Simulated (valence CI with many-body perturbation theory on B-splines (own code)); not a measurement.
**Level structure of Fr⁵⁶⁺**

Computed by configuration interaction combined with many-body perturbation theory (CI+MBPT): three valence electrons over a frozen Dirac-Fock core [Ar] 3d10, a basis of 11 s, 11 p, 10 d, 8 f, 5 g, 2 h functions for each j, with the one-electron correlation potential Σ1, the two-electron term Σ2, the three-electron term Σ3, Breit, model QED; selected CI, second order for the rest, scaled by the run's own slope (own B-spline code, finite nucleus).

No measured spectrum was set against this ion. As an estimate, large intervals hold to a few tenths of a per cent, small ones and those within an open d or f shell to about a per cent.

Levels 1 to 45 of 171, with energies above the lowest level, (4s^2 4p1/2) J=1/2. "Leading %" is the weight of the configuration and term that name the level; weights of strongly mixed levels are sums over their largest components and can fall short. In the jj column 3d3/2^4 stands for four electrons in 3d with j = 3/2.

```csv
No.,Configuration,Term,J,E (Ry),Leading %,Second component,g,Leading jj
1,4s²4p,²P°,1/2,0.000,100,,0.655,4s^2 4p1/2 (100 %)
2,4s4p²,⁴P,1/2,9.730,52,31 % 4s4p² ²S,2.102,4s 4p1/2^2 (99 %)
3,4s²4p,²P°,3/2,17.164,99,,1.326,4s^2 4p3/2 (99 %)
4,4s4p²,⁴P,3/2,25.591,89,8 % 4s4p² ²D,1.638,4s 4p1/2 4p3/2 (100 %)
5,4s4p²,²D,5/2,26.398,62,37 % 4s4p² ⁴P,1.341,4s 4p1/2 4p3/2 (99 %)
6,4s4p²,²D,3/2,27.490,59,34 % 4s4p² ²P,0.998,4s 4p1/2 4p3/2 (95 %)
7,4s4p²,²P,1/2,27.665,69,30 % 4s4p² ⁴P,1.273,4s 4p1/2 4p3/2 (99 %)
8,4s²4d,²D,3/2,32.534,95,,0.805,4s^2 4d3/2 (95 %)
9,4s²4d,²D,5/2,35.948,97,,1.201,4s^2 4d5/2 (97 %)
10,4p³,²P°,3/2,37.169,46,27 % 4p³ ²D°,1.317,4p1/2^2 4p3/2 (94 %)
11,4s4p4d,⁴F°,3/2,40.207,77,17 % 4s4p4d ²D°,0.507,4s 4p1/2 4d3/2 (99 %)
12,4s4p4d,⁴F°,5/2,40.951,43,30 % 4s4p4d ²F°,1.025,4s 4p1/2 4d3/2 (98 %)
13,4s4p4d,⁴D°,1/2,42.154,56,37 % 4s4p4d ²P°,0.411,4s 4p1/2 4d3/2 (99 %)
14,4s4p4d,⁴D°,3/2,42.343,32,24 % 4s4p4d ²P°,1.268,4s 4p1/2 4d3/2 (94 %)
15,4s4p²,⁴P,5/2,43.268,61,38 % 4s4p² ²D,1.436,4s 4p3/2^2 (98 %)
16,4s4p4d,⁴P°,5/2,44.533,39,30 % 4s4p4d ⁴D°,1.361,4s 4p1/2 4d5/2 (99 %)
17,4s4p²,²S,1/2,44.804,68,18 % 4s4p² ⁴P,1.937,4s 4p3/2^2 (99 %)
18,4s4p²,²P,3/2,45.105,60,30 % 4s4p² ²D,1.196,4s 4p3/2^2 (99 %)
19,4s4p4d,⁴F°,7/2,45.111,41,35 % 4s4p4d ²F°,1.239,4s 4p1/2 4d5/2 (98 %)
20,4s4p4d,²F°,5/2,45.666,52,21 % 4s4p4d ²D°,1.034,4s 4p1/2 4d5/2 (97 %)
21,4s4p4d,²D°,3/2,45.823,38,38 % 4s4p4d ²P°,1.110,4s 4p1/2 4d5/2 (93 %)
22,4p²4d,²D,3/2,51.466,41,34 % 4p²4d ⁴F,0.779,4p1/2^2 4d3/2 (99 %)
23,4s²4f,²F°,5/2,51.732,97,,0.852,4s^2 4f5/2 (97 %)
24,4s²4f,²F°,7/2,52.853,97,,1.139,4s^2 4f7/2 (97 %)
25,4p³,⁴S°,3/2,54.008,52,45 % 4p³ ²D°,1.437,4p1/2 4p3/2^2 (97 %)
26,4p³,²D°,5/2,54.120,91,,1.178,4p1/2 4p3/2^2 (91 %)
27,4p³,²P°,1/2,54.829,94,5 % 4s4p4d ²P°,0.658,4p1/2 4p3/2^2 (94 %)
28,4p²4d,²D,5/2,55.628,33,20 % 4p²4d ⁴D,1.191,4p1/2^2 4d5/2 (97 %)
29,4s4p4d,⁴D°,3/2,58.154,44,36 % 4s4p4d ⁴P°,1.296,4s 4p3/2 4d3/2 (99 %)
30,4s4p4d,⁴P°,1/2,58.166,84,14 % 4s4p4d ⁴D°,2.261,4s 4p3/2 4d3/2 (99 %)
31,4s4p4d,⁴D°,5/2,58.180,47,22 % 4s4p4d ⁴F°,1.242,4s 4p3/2 4d3/2 (95 %)
32,4s4p4d,⁴F°,7/2,58.550,42,35 % 4s4p4d ²F°,1.238,4s 4p3/2 4d3/2 (93 %)
33,4s4p4d,²D°,3/2,59.613,62,20 % 4s4p4d ⁴P°,0.979,4s 4p3/2 4d3/2 (91 %)
34,4s4p4d,²P°,1/2,60.240,71,22 % 4s4p4d ⁴D°,0.583,4s 4p3/2 4d3/2 (95 %)
35,4s4p4d,²F°,5/2,60.252,65,17 % 4s4p4d ²D°,0.950,4s 4p3/2 4d3/2 (95 %)
36,4s4p4f,⁴G,5/2,60.285,65,13 % 4s4p4f ⁴F,0.715,4s 4p1/2 4f5/2 (99 %)
37,4s4p4d,⁴F°,9/2,60.731,100,,1.326,4s 4p3/2 4d5/2 (100 %)
38,4s4p4f,⁴G,7/2,60.864,42,25 % 4s4p4f ²G,1.001,4s 4p1/2 4f5/2 (95 %)
39,4s4p4f,²D,5/2,61.286,27,23 % 4s4p4f ²F,1.055,4s 4p1/2 4f5/2 (96 %)
40,4s4p4f,⁴F,3/2,61.347,51,37 % 4s4p4f ²D,0.639,4s 4p1/2 4f5/2 (98 %)
41,4s4p4f,⁴D,7/2,61.515,37,25 % 4s4p4f ⁴F,1.216,4s 4p1/2 4f7/2 (97 %)
42,4s4p4d,²D°,5/2,61.788,45,39 % 4s4p4d ⁴P°,1.352,4s 4p3/2 4d5/2 (99 %)
43,4s4p4f,²G,9/2,62.145,38,34 % 4s4p4f ⁴G,1.187,4s 4p1/2 4f7/2 (99 %)
44,4s4p4d,²F°,7/2,62.317,64,28 % 4s4p4d ⁴D°,1.223,4s 4p3/2 4d5/2 (94 %)
45,4s4p4f,²G,7/2,62.362,43,25 % 4s4p4f ²F,1.064,4s 4p1/2 4f7/2 (97 %)
```

The ionisation energy to 4s² ¹S0 of the next ion comes out as 3636.2 eV (NIST: 3635 ± 5 eV (theoretical)). All 171 levels together are meant to be complete up to 97.478 Ry.

Time and hardware: the calculation behind this took 1.7 min of wall time on one thread of Arm Neoverse V1. The host was shared with other jobs, which can slow a run.
